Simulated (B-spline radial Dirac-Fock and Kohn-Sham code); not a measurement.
**Compton profile of Pu³⁹⁺**

System: Pu³⁹⁺, [Kr] 4d10 4f9.

The computed values come from a radial finite-basis atomic code: the impulse approximation on Dirac-Fock densities. pz is in atomic units of momentum; subshell profiles are per electron, for a selection of subshells; open shells are spread over both j values by their weights.

```
  pz   J total   J 2s1/2   J 3s1/2   J 4p1/2   J 4f7/2
   0     2.262    0.0258    0.0562    0.0667    0.0414
0.67     2.255    0.0258    0.0558    0.0667    0.0414
0.98     2.247    0.0257    0.0554    0.0667    0.0414
 1.4     2.232    0.0257    0.0546    0.0665    0.0414
 2.1     2.193    0.0255    0.0525    0.0656    0.0414
 3.1     2.107    0.0251    0.0485    0.0621    0.0413
 4.5     1.925    0.0244    0.0412    0.0518    0.0410
 6.6     1.554    0.0229    0.0290    0.0297    0.0382
 9.6     1.034    0.0200    0.0147   0.00905    0.0276
  14    0.5845    0.0151   0.00554   0.00516    0.0115
  21    0.2806   0.00811   0.00432   0.00255   0.00202
  30    0.1279   0.00287   0.00251  0.000414  0.000219
  44   0.04810  0.000736  0.000398  0.000287  1.07e-05
  64   0.01717  0.000606  0.000135  0.000135    < 1e-6
  94  0.005890  0.000397  0.000101  3.13e-05    < 1e-6
 140  0.001792  0.000144  3.69e-05  5.19e-06    < 1e-6
```

J(0) = 2.262. The 4d5/2 subshell gives the largest part, 14 %.

Mean momentum ⟨p⟩ by subshell (a.u.): 1s1/2 116, 2s1/2 41.2, 2p1/2 53.4, 2p3/2 42.4, 3s1/2 20.5, 3p1/2 24.3, 3p3/2 21.0, 3d3/2 25.3, 3d5/2 24.3, 4s1/2 11.4, 4p1/2 12.8, 4p3/2 11.6, 4d3/2 13.1, 4d5/2 12.7, 4f5/2 14.1, 4f7/2 14.0.
